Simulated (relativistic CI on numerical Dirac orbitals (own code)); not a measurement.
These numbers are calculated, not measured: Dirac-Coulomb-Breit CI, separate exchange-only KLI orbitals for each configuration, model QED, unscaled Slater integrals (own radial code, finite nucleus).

The strongest absorption lines from the ground level of an ion, among the configurations computed and to levels below about 35700 eV (vacuum wavelength in nm, gf): 0.04188 (0.22), 0.05200 (0.17), 0.05282 (0.92), 0.05610 (0.29), 0.05774 (0.028), 0.19321 (0.47).

Question: Which ion is it?
A. Bi⁷⁷⁺
B. Es⁹³⁺
C. Bh¹⁰¹⁺
D. Pa⁸⁵⁺

Answer: B. Es⁹³⁺ has 6 electrons and the ground level 2s2 2p2 3P_0; the strongest line goes to 2s2 2p 3d 3D°_1. The pattern of lines fixes the number of electrons, and along that sequence the line energies rise steadily with the charge (about as its square where n changes within one kind of shell, about linearly where n is kept but much faster in heavy ions where fine structure, which grows about as Z⁴, sets the gap, and irregularly where shells cross), which fixes Z. Configurations outside the model, such as inner-shell arrays, can give stronger lines. At this charge energies of transitions that change n are usually good to better than 1 %, and those within a shell (Δn = 0) to a few per cent.

LS names give the leading component of a level, which can be under half, so a name can repeat, a term be missing and a line seem to break the LS rules.

The calculation behind this took 1.6 s (wall time) on one thread (processor not recorded).
